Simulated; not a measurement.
```yaml
crystal:
  periodic: [false, false, false]
  atoms:
    - {symbol: F, position_ang: [-0.561213, 0.503889, 2.172248]}
    - {symbol: C, position_ang: [0.157150, 0.894293, 1.091189]}
    - {symbol: C, position_ang: [0.150643, 0.191133, -0.019534]}
    - {symbol: B, position_ang: [0.359576, -0.364754, -1.406556]}
    - {symbol: N, position_ang: [-0.444788, -0.991758, -0.499845]}
    - {symbol: H, position_ang: [0.709121, 1.809147, 1.245667]}
    - {symbol: H, position_ang: [-1.069273, -1.638740, -0.084587]}
    - {symbol: H, position_ang: [-1.069273, -1.688740, -0.134587]}
basis:
  gaussian: {orbitals: "6-31G*"}
hamiltonian: {xc: {name: revPBE0}, dispersion: d3bj}
output: {forces: true}
```

```sh
$ dft run in.yaml --threads 2 --pin off --events-out ev --progress --plain --max-ram 4352MiB
```

Output, abridged:

```
Functional definition: revPBE0
786 factors; integrals over basis functions are off by at most 7.3e-4 eV
mean field evaluation 1: about -6823.7658 eV, gradient 4.0e1 eV
mean field evaluation 2: about -6816.6866 eV, gradient 6.8e1 eV
mean field evaluation 4: about -6827.5046 eV, gradient 6.2e0 eV
mean field evaluation 8: about -6828.1217 eV, gradient 1.7e0 eV
mean field evaluation 16: about -6828.1302 eV, gradient 5.2e-4 eV
mean field -6828.13022745 eV, -250.9291575860 hartree, gradient 7.5e-5 eV, S^2 0.000000; 0 other end points of the search recorded, 0 dependent functions left out
reference -6828.13024783 eV, -250.9291583347 hartree; 18, 18 occupied and 63, 63 virtual orbitals, 786 factors
Total energy: -6828.46108390 eV, -250.9413163361 hartree
Atom 0 at    -0.561213     0.503889     2.172248 Å, force     0.038595    -0.046303    -0.175874 eV/Å
Atom 1 at     0.157150     0.894293     1.091189 Å, force     0.039009     0.259887     0.353070 eV/Å
Atom 2 at     0.150643     0.191133    -0.019534 Å, force    -1.876308    -1.651713     1.866854 eV/Å
Atom 3 at     0.359576    -0.364754    -1.406556 Å, force     2.291019    -0.225343    -5.862020 eV/Å
Atom 4 at    -0.444788    -0.991758    -0.499845 Å, force     8.201585    11.857045    -0.287338 eV/Å
Atom 5 at     0.709121     1.809147     1.245667 Å, force     0.079443     0.073609    -0.076932 eV/Å
Atom 6 at    -1.069273    -1.638740    -0.084587 Å, force    -3.839124  2015.088368  2020.565431 eV/Å
Atom 7 at    -1.069273    -1.688740    -0.134587 Å, force    -4.934219 -2025.355550 -2016.383191 eV/Å
Dipole moment:    -0.489390    -0.321583     0.637835 e Å
```

What is wrong with this run?

One atom was put on top of another. The calculation finished and met its thresholds. The result belongs to that input, not to the molecule as meant.
